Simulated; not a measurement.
CH7NOSi2 can be A, `OC1[SiH2]N[SiH2]1`, or B, `N[Si]1(O)C[SiH2]1`.

Gas-phase electronic energies from the program, PBE0-D4/def2-TZVP geometries. CCSD(T)/CBS is the MP2 limit (def2-TZVPP, def2-QZVPP) plus CCSD(T) − MP2 in def2-TZVPP, frozen cores. Functionals use def2-TZVPP. B3LYP here is the variant with VWN-RPA as its local correlation; programs differ in this. One conformer a species, not always the lowest.

A:

Z-matrix (Å, degrees):
```
Si
C 1 1.906
Si 1 2.593 2 47.3
N 1 1.733 2 88.6 3 -4.4
H 1 1.491 2 116.4 3 -120.4
H 1 1.488 2 113.5 3 113.2
O 2 1.420 1 114.0 3 -120.6
H 2 1.099 1 110.7 3 112.1
H 3 1.491 1 122.3 2 92.5
H 3 1.492 1 130.0 2 -91.9
H 4 1.004 1 131.4 2 -174.8
H 7 0.960 2 108.6 1 168.0
```

B:

Z-matrix (Å, degrees):
```
Si
O 1 1.642
C 1 1.854 2 121.2
N 1 1.695 2 108.7 3 -135.9
Si 1 2.257 2 121.7 3 65.9
H 2 0.959 1 115.1 3 -81.0
H 3 1.091 1 115.2 2 1.3
H 3 1.089 1 121.8 2 -137.4
H 4 1.005 1 120.8 2 146.0
H 4 1.006 1 122.7 2 -57.5
H 5 1.486 1 121.5 2 154.6
H 5 1.488 1 127.1 2 -14.5
```

**Question.** Which is lower in electronic energy at CCSD(T)/CBS, and by how much? (Best estimate.)

**Answer.** The program gave: B, by 16.0 kcal/mol.

**Question.** Give E(B) − E(A) in kcal/mol with B3LYP, ωB97M-V, r2SCAN-D4, CCSD(T)/def2-TZVPP, MP2/def2-TZVPP, PBE0-D4, PBE-D4. (Estimate.)

**Answer.** Computed: B3LYP -16.2, ωB97M-V -15.1, r2SCAN-D4 -19.1, CCSD(T)/def2-TZVPP -15.8, MP2/def2-TZVPP -16.4, PBE0-D4 -17.2, PBE-D4 -18.4. None reverses the order clearly.

Largest T1 diagnostic: 0.012.

In def2-TZVPP, CCSD(T) changes the Hartree–Fock value by −4.5 kcal/mol (the triples alone add −0.7 kcal/mol) and MP2 changes it by −5.1 kcal/mol. From PBE to PBE0 (25 % exact exchange), in def2-TZVPP and without D4, E(B) − E(A) moves by +1.4 kcal/mol.

Wall times of runs on species here (12 atoms): PBE-D4/def2-TZVPP single point (2 runs), 2.9 to 3 s each; r2SCAN-D4/def2-TZVPP single point (2 runs), 4.9 to 6.5 s each; B97M-V/def2-TZVPP single point, 12 s; MP2/def2-QZVPP single point (2 runs), 25 to 30 s each; PBE0-D4/def2-TZVP relaxation (2 runs), 41 to 87 s each; PBE0-D4/def2-TZVP vibrational analysis, 3.2 min. They ran on 4 threads of Arm Neoverse V2 or Intel Xeon Platinum 8259CL. The hosts were shared, so the times are rough. The program was a development build.
